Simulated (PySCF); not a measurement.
A geometry optimisation on `[CH3][Ge]([F])([F])[GeH3]`.

Computed with PBE0-D3(BJ)/def2-SVP geometry optimisation, gas phase (PySCF 2.14.0). Start geometry: GFN2-xTB. The input is one job of a driver script: a line of settings, then coordinates in Å.

Command:
```bash
OMP_NUM_THREADS=1 python probes_run.py task.json out
```

Input:
```
{"job": {"xc": "PBE0", "basis": "def2-SVP", "d3": "d3bj", "grid": 1, "shake": 0.01, "kind": "geom"}, "charge": 0, "multiplicity": 1}
C     -1.913420    -0.502980     0.126340
Ge    -0.235690     0.547820     0.008180
F     -0.357880     1.697140     1.359440
F     -0.479890     1.690810    -1.334260
Ge     2.064640    -0.235030    -0.142050
H     -2.049430    -1.112430    -0.749770
H     -1.938290    -1.084400     1.023330
H     -2.737610     0.240360     0.147080
H      2.079410    -1.677550    -0.486730
H      2.845840     0.510210    -1.160760
H      2.760410    -0.099790     1.193520
```

Output:
```
step   0  E = -4394.02361076  max force = 0.032416
step   1  E = -4394.02987827  max force = 0.018446
step   2  E = -4394.03100705  max force = 0.003258
step   3  E = -4394.03109231  max force = 0.001287
step   4  E = -4394.03112344  max force = 0.000427
step   5  E = -4394.03113399  max force = 0.000678
step   6  E = -4394.03115373  max force = 0.000823
step   7  E = -4394.03117018  max force = 0.000849
step   8  E = -4394.03119754  max force = 0.000699
step   9  E = -4394.03126289  max force = 0.001280
step  10  E = -4394.03160964  max force = 0.002457
step  11  E = -4394.03170552  max force = 0.002291
step  12  E = -4394.03184855  max force = 0.001315
step  13  E = -4394.03187542  max force = 0.000563
step  14  E = -4394.03190124  max force = 0.000447
step  15  E = -4394.03191624  max force = 0.000270
step  16  E = -4394.03192208  max force = 0.000176
optimisation converged
```

Energies in Eh; «max force» is the largest Cartesian gradient component in Eh/bohr.

Question: How much energy does the optimisation release, in kcal/mol?

Answer: E(step 0) − E(last step) = 0.008311 Eh, which is 5.2 kcal/mol.

Question: Give the first gradient maximum in eV/Å.

Answer: With 1 Eh/bohr = 51.422 eV/Å, 1.667 eV/Å.

Summary of the converged run: final energy -4394.03192 Eh after 16 steps; dipole 3.15 D.

Question: Where do the atoms end?

Answer: 0.490 Å rms from the input after alignment:
```
atom  x, y, z in Å
C1    -1.8006   -0.5028    0.2691
Ge2   -0.2881    0.6321   -0.1184
F3    -0.3471    1.9763    0.9897
F4    -0.5728    1.3696   -1.6715
Ge5    1.9795   -0.2048   -0.1268
H6    -1.8647   -1.3126   -0.4716
H7    -1.6973   -0.9400    1.2725
H8    -2.7205    0.0978    0.2294
H9     2.0950   -1.3331   -1.1647
H10    2.9302    0.9428   -0.4914
H11    2.3254   -0.7549    1.2661
```

Question: How long does this job take on one thread of an Arm Neoverse V2, shared host? And the peak memory of the process?

Answer: About 2.7 min, with 0.53 GiB resident at the peak, the Python interpreter and its libraries included.
Labels such as C1 count atoms from 1, the log's own numbers from 0.
